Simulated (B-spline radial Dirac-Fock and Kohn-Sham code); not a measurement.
Level of theory: relaxed Dirac-Fock hole states (ΔSCF) with Breit and QED corrections and a finite nucleus; a radial B-spline solver. Free atoms and ions in their tabulated ground configurations, energies from the vacuum level.

Task: Order these levels by binding energy, lowest first.
A. Am⁷⁺ 2p1/2
B. Bi⁶⁺ 2s
C. Bh⁴⁺ 2s
D. Bh⁷⁺ 2p1/2
E. Sb³⁺ 1s
F. Fr⁶⁺ 2s

Result: B (16481.1 eV), F (18719.2 eV), A (23060.7 eV), E (30531.3 eV), D (32831.2 eV), C (33828.8 eV).

Values without a named source are computed, but for edge energies of neutral atoms, which are taken from tables.
